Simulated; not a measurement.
All-electron atom: Te IV in [Kr] 4d10 5s2 5p1 (the NIST ground configuration).

All-electron calculation, scalar-relativistic Kohn-Sham, PBE, spin-polarised, spherical densities, point nucleus; open shells are filled with parallel spins first (spin-orbit coupling, left out, can overturn this in heavy ions). Program: a radial shooting solver on a logarithmic mesh with Libxc functionals.

Energy parts (eV):
| part | energy |
|---|---|
| total | -184832.976 |
| kinetic | 193667.613 |
| electron-nucleus | -445619.018 |
| Hartree | 71870.365 |
| exchange-correlation | -4751.935 |

Orbitals (lengths in bohr, moments of r in powers of bohr; r(max) is where P^2 peaks):
| orbital | occ. | eigenvalue (eV) | <1/r> | <r> | r(max) | <r^2> |
|---|---|---|---|---|---|---|
| 1s up | 1 | -31660.81 | 55.58 | 0.02781 | 0.01794 | 0.001048 |
| 1s down | 1 | -31660.77 | 55.58 | 0.02781 | 0.01794 | 0.001048 |
| 2s up | 1 | -4881.574 | 12.72 | 0.1198 | 0.1013 | 0.01694 |
| 2s down | 1 | -4881.560 | 12.72 | 0.1198 | 0.1013 | 0.01694 |
| 2p up | 3 | -4385.261 | 12.19 | 0.1048 | 0.08123 | 0.01340 |
| 2p down | 3 | -4385.231 | 12.19 | 0.1048 | 0.08123 | 0.01340 |
| 3s up | 1 | -996.3607 | 4.545 | 0.3221 | 0.2926 | 0.1186 |
| 3s down | 1 | -996.3285 | 4.545 | 0.3221 | 0.2926 | 0.1186 |
| 3p up | 3 | -835.0391 | 4.323 | 0.3202 | 0.2863 | 0.1189 |
| 3p down | 3 | -835.0022 | 4.323 | 0.3202 | 0.2863 | 0.1189 |
| 3d up | 5 | -591.1793 | 4.088 | 0.2968 | 0.2379 | 0.1043 |
| 3d down | 5 | -591.1447 | 4.088 | 0.2968 | 0.2379 | 0.1043 |
| 4s up | 1 | -195.2915 | 1.822 | 0.7643 | 0.7009 | 0.6602 |
| 4s down | 1 | -195.2094 | 1.822 | 0.7642 | 0.7010 | 0.6599 |
| 4p up | 3 | -145.2851 | 1.665 | 0.8204 | 0.7378 | 0.7674 |
| 4p down | 3 | -145.1942 | 1.665 | 0.8200 | 0.7379 | 0.7664 |
| 4d up | 5 | -72.4016 | 1.374 | 0.9658 | 0.8101 | 1.093 |
| 4d down | 5 | -72.2306 | 1.377 | 0.9628 | 0.8099 | 1.085 |
| 5s up | 1 | -43.1589 | 0.6758 | 1.922 | 1.732 | 4.138 |
| 5s down | 1 | -42.1577 | 0.6793 | 1.918 | 1.722 | 4.123 |
| 5p up | 1 | -32.0963 | 0.5766 | 2.227 | 1.986 | 5.568 |
| 5p down | 0 | -31.0399 | 0.5766 | 2.231 | 1.979 | 5.599 |

The highest occupied level is 5p up at -32.096 eV. Spin moment in Bohr magnetons: 1. Summed over all electrons, <r^2> = 32.75 bohr^2, which gives a Langevin (diamagnetic) susceptibility term of -25.9 x 10^-6 cm^3/mol. The density falls to 0.001 e/bohr^3 at r = 3.61 bohr.

Cost: the calculation behind this needed 0.23 s on one thread (processor not recorded).
